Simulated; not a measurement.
Reactions of `C=N[SiH](C)F`.

Computed with an electronic-structure code on PBE0-D4/def2-TZVP structures; ΔE is electronic, products minus reactants. CCSD(T)/CBS is the MP2 limit (def2-TZVPP, def2-QZVPP) plus CCSD(T) − MP2 in def2-TZVPP, frozen cores. This one scheme is used for every species. Functionals use def2-TZVPP. For Br outer-core shells are correlated without core-valence functions, which leaves a few kJ/mol of doubt a bond. Scalar relativity is left out up to krypton. Each species was taken in one conformer, which may not be the lowest. Close contacts that the SMILES don't draw, and that count in the energies: Br···B 2.50 Å in `B[SiH](Cl)Br`; Br···B 2.40 Å in `B[SiH](Br)N=C`.

| reaction | CCSD/CBS(def2) (kJ/mol) | HF/CBS(def2) (kJ/mol) | PBE0-D4 (kJ/mol) |
| --- | --- | --- | --- |
| `C=N[SiH](C)F` + H–F → `C=N[SiH](F)F` + CH₄ | -151 | -176 | -141 |
| `C=N[SiH](C)F` + `B[SiH](Cl)Br` → `C[SiH](F)Cl` + `B[SiH](Br)N=C` | -9 | -5 | -13 |
| `C=N[SiH](C)F` + H–F → `C[SiH](F)F` + `C=N` | -104 | -119 | -96 |
| `C=N[SiH](C)F` → `C[Si]1(F)CN1` | 64 | 97 | 46 |
| `C=N[SiH](C)F` + NH₃ → `C=N[SiH](N)F` + CH₄ | -66 | -75 | -61 |
| `C=N[SiH](C)F` + `B[SiH2]N[SiH2]F` → `B[SiH](C)N=C` + `F[SiH2]N[SiH2]F` | -4 | -19 | 4 |
| `C=N[SiH](C)F` → `C[SiH](F)C=N` | 64 | 75 | 60 |
| `C=N[SiH](C)F` + H₂O → `C=N[SiH](O)F` + CH₄ | -110 | -128 | -103 |
| `C=N[SiH](C)F` + `CSCN` → `CSC(C)N` + `C=N[SiH2]F` | 42 | 43 | 45 |
| `C=N[SiH](C)F` + SiH₄ → `C=N[SiH](C)[SiH3]` + H–F | 163 | 198 | 143 |

(1) Give the CCSD(T)/CBS values in the same order. (Estimate.)

Largest T1 diagnostic: 0.013, for `C=N[SiH2]F`.

## Answers

(1) The program gave: -148, -11, -101, 63, -64, -2, 62, -108, 41, 158 kJ/mol.

Wall times of runs on species here (2 to 14 atoms): PBE0-D4/def2-TZVPP single point (23 runs), 0.15 to 7 s each; MP2/def2-QZVPP single point (17 runs), 12 to 60 s each; PBE0-D4/def2-TZVP relaxation (23 runs), 0.76 s to 6.6 min each; PBE0-D4/def2-TZVP vibrational analysis (17 runs), 0.8 s to 5.1 min each. They ran on 2 to 4 threads of various AMD EPYC, Arm Neoverse and Intel Xeon processors (where recorded). Some hosts were shared, so the times are rough. The program was a development build.
